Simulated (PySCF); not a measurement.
## Frontier orbitals and the lowest excitations

Compound: C₈H₅F₃.
Cartesian coordinates in Å at the PBE0-D3(BJ)/def2-SVP level; atoms count from 1:
```
atom  x, y, z in Å
C1    -3.6769    0.2582    1.5788
C2    -2.7927    0.6740    0.6747
C3    -2.1815   -0.2127   -0.3787
C4    -0.7282   -0.2238   -0.3348
C5     0.4887   -0.2114   -0.2806
C6     1.8555   -0.2018   -0.2298
C7     3.0705   -0.1903   -0.1881
C8     4.5335   -0.1731   -0.1331
F9     4.9923   -1.0561    0.7543
F10    5.0652   -0.4757   -1.3180
F11    4.9865    1.0299    0.2200
H12   -4.0117   -0.7832    1.6187
H13   -4.1010    0.9463    2.3142
H14   -2.4676    1.7203    0.6636
H15   -2.4924    0.1317   -1.3828
H16   -2.5577   -1.2444   -0.2748
```

Level of theory: TDDFT CAM-B3LYP/def2-SVPD, vertical, gas phase, core orbitals frozen in the response (PySCF).

Kohn–Sham orbitals with the atoms that hold most of them (Löwdin shares over 4%, at most four atoms; ? is withheld):

| orbital | ε (eV) | atoms |
| --- | --- | --- |
| HOMO-3 | -11.77 | C6 21%, C7 14%, C5 13%, C2 11% |
| HOMO-2 | -9.63 | C1 34%, C2 34%, C3 7%, C4 4% |
| HOMO-1 | -9.09 | ? |
| HOMO | -9.04 | ? |
| LUMO | -0.37 | C7 20%, C6 19%, C4 18%, C5 15% |
| LUMO+1 | -0.26 | C7 22%, C6 20%, C4 19%, C5 16% |
| LUMO+2 | 0.93 | C1 28%, C2 27%, C3 6%, H12 6% |

Task: Which atoms hold the HOMO-1, and with what shares?

Result: C4 (bonded to 2 C) 24%; C5 (bonded to 2 C) 22%; C7 (bonded to 2 C) 22%; C6 (bonded to 2 C) 16%.

Task: Which atoms hold the HOMO, and with what shares?

Result: C4 (bonded to 2 C) 22%; C5 (bonded to 2 C) 21%; C7 (bonded to 2 C) 20%; C6 (bonded to 2 C) 14%.

Task: The HOMO–LUMO gap is 8.67 eV. Where does the response calculation put the lowest singlet, and from which orbitals?

Result: S1 is at 4.54 eV (f = 0.0000), 4.13 eV below the gap, made of HOMO→LUMO (41%), HOMO-1→LUMO (29%), HOMO-1→LUMO+1 (16%). 

Next come S2 at 4.75 eV (f 0.0013), HOMO→LUMO+1 (27%), HOMO-1→LUMO (26%), HOMO-1→LUMO+1 (20%); S3 at 4.76 eV (f 0.0002), HOMO-1→LUMO+1 (41%), HOMO→LUMO+1 (28%), HOMO→LUMO (13%); S4 at 6.77 eV (f 0.438), HOMO-2→LUMO (64%), HOMO→LUMO (13%); S5 at 6.98 eV (f 0.067), HOMO-2→LUMO+1 (54%), HOMO-3→LUMO+1 (11%), HOMO-4→LUMO (10%).

Löwdin shares depend on the basis, the more so with diffuse functions.

The run took 78 s wall (grids of density and orbitals included) on Intel Xeon 6975P-C, one thread, no GPU, on a shared host, and the process peaked at 1.4 GiB of memory.

One conformer stands for the species.
